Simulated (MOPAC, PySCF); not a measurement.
C5H15InN2O, SMILES `[O]([In]([N](C)C)[N](C)C)C`, neutral singlet in the gas phase. 

Z-matrix (Å, degrees):
```
In
O 1 2.0052
C 2 1.3880 1 126.47
H 3 1.1064 2 109.34 1 -173.81
H 3 1.1102 4 106.42 2 -123.46
H 3 1.1106 4 106.33 5 -113.59
N 1 2.0157 2 109.02 3 171.63
C 7 1.4346 1 125.71 2 173.36
H 8 1.1008 7 111.71 1 6.73
H 8 1.1104 9 107.01 7 -122.71
H 8 1.1111 9 106.99 10 -113.78
C 7 1.4390 8 114.27 9 179.77
H 12 1.1005 7 110.91 8 -179.35
H 12 1.1101 13 107.60 7 122.36
H 12 1.1106 13 107.50 14 114.56
N 1 2.0250 2 121.48 3 -3.01
C 16 1.4372 1 122.70 2 177.81
H 17 1.1010 16 111.59 1 -17.01
H 17 1.1096 18 106.73 16 121.58
H 17 1.1115 18 107.31 19 113.88
C 16 1.4378 17 113.56 18 177.03
H 21 1.1001 16 111.53 17 -178.16
H 21 1.1097 22 106.99 16 -121.80
H 21 1.1114 22 107.27 23 -114.01
```
Charge 0, spin multiplicity 1.

All levels are single points at this geometry (PBE0-D4/def2-SVP); Pople sets use spherical d functions. Orbital energies aren't observables, and empty levels follow the basis.

AM1 in MOPAC gives gap (eV) = 6.99.

**Question.** Estimate the gap (eV) from each of these levels: B3LYP-D3(BJ)/def2-TZVP in PySCF; PBE-D3(BJ)/def2-TZVP in PySCF; PBE0-D4/def2-TZVP in PySCF; B3LYP/6-31G* (LANL2DZ on In) in PySCF; BP86/6-31G* (LANL2DZ on In) in PySCF; M06-2X/6-31G* (LANL2DZ on In) in PySCF; PBE/6-31G* (LANL2DZ on In) in PySCF; SVWN5/6-31G* (LANL2DZ on In) in PySCF; HF/6-31G* (LANL2DZ on In) in PySCF; PM3 in MOPAC; PM6 in MOPAC; PM7 in MOPAC.

**Answer.** 
| level | gap (eV) |
|---|---|
| B3LYP-D3(BJ)/def2-TZVP in PySCF | 4.25 |
| PBE-D3(BJ)/def2-TZVP in PySCF | 2.57 |
| PBE0-D4/def2-TZVP in PySCF | 4.74 |
| B3LYP/6-31G* (LANL2DZ on In) in PySCF | 4.52 |
| BP86/6-31G* (LANL2DZ on In) in PySCF | 2.77 |
| M06-2X/6-31G* (LANL2DZ on In) in PySCF | 6.97 |
| PBE/6-31G* (LANL2DZ on In) in PySCF | 2.74 |
| SVWN5/6-31G* (LANL2DZ on In) in PySCF | 2.67 |
| HF/6-31G* (LANL2DZ on In) in PySCF | 11.00 |
| PM3 in MOPAC | 6.72 |
| PM6 in MOPAC | 8.24 |
| PM7 in MOPAC | 7.14 |
